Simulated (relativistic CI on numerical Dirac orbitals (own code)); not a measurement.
## One change at a time: Fr30+

Base calculation: Dirac-Coulomb-Breit CI, KLI orbitals optimised for each configuration, a model potential for QED, unscaled Slater integrals.

CI space (outside the closed core [Ar] 3d10): 4s2.4p6.4d10.4f11, 4s2.4p6.4d10.4f10.5s, 4s2.4p6.4d9.4f12, 4s2.4p6.4d10.4f9.5s2, 4s2.4p6.4d10.4f10.5p, 4s2.4p6.4d8.4f13, 4s2.4p6.4d10.4f9.5s.5p, 4s2.4p6.4d10.4f9.5p2, 4s2.4p6.4d10.4f10.5d, 4s2.4p5.4d10.4f12, 4s2.4p6.4d9.4f10.5s2, 4s2.4p6.4d9.4f11.5s, 4s.4p6.4d10.4f12, 4s2.4p6.4d10.4f10.6s, 4s2.4p4.4d10.4f13, 4s2.4p5.4d9.4f13, 4p6.4d10.4f13, 4s.4p6.4d9.4f13, 4s.4p6.4d10.4f11.5s, 4s.4p5.4d10.4f13. Levels of other configurations are missing.

Variants: (1) QED terms removed; (2) only the first 3 configurations. Shifts of the energy above 4s2.4p6.4d10.4f11 4I°_15/2, in cm⁻¹, for the lowest level and the first level of each name with at least 55 % of one term (blank where a level changes its place among those of its configuration and J or its character, or is not in the variant):

```csv
Level,Base,Δ(1),Δ(2)
4s2.4p6.4d10.4f11 4I°_15/2,0,0,0
4s2.4p6.4d10.4f11 2H°_11/2,40689,-12,+2698
4s2.4p6.4d10.4f11 4I°_13/2,58035,-232,-58
4s2.4p6.4d10.4f11 4F°_7/2,94599,-161,+3170
4s2.4p6.4d10.4f11 2K°_15/2,108135,-212,+228
4s2.4p6.4d10.4f11 4G°_9/2,114665,-238,+2730
4s2.4p6.4d10.4f11 2P°_1/2,128559,-228,+6527
4s2.4p6.4d10.4f11 4D°_7/2,146521,-233,+4299
4s2.4p6.4d10.4f11 2L°_17/2,151207,-223,-726
4s2.4p6.4d10.4f11 2L°_15/2,208288,-456,-553
4s2.4p6.4d10.4f11 4D°_1/2,213320,-463,+4877
4s2.4p6.4d10.4f11 2F°_5/2,263932,-373,+6109
4s2.4p6.4d10.4f10.5s 6I_17/2,1135070,-6459,-745
4s2.4p6.4d10.4f10.5s 6I_15/2,1196984,-6665,-683
```

At this charge energies of transitions that change n are usually good to better than 1 %, and those within a shell (Δn = 0) to a few per cent. Terms inside the open d or f shell come out 10 to 20 % too wide with unscaled integrals.

Ionisation energy from the two ground configurations alone: base 1128.36 eV. The NIST ASD value (theoretical) is 1110 eV.

LS names give the leading component of a level, which can be under half, so a name can repeat, a term be missing and a line seem to break the LS rules.

Timing: 3 timed runs behind this needed 0.45 to 16 s of wall time each, on one thread (processor not recorded).
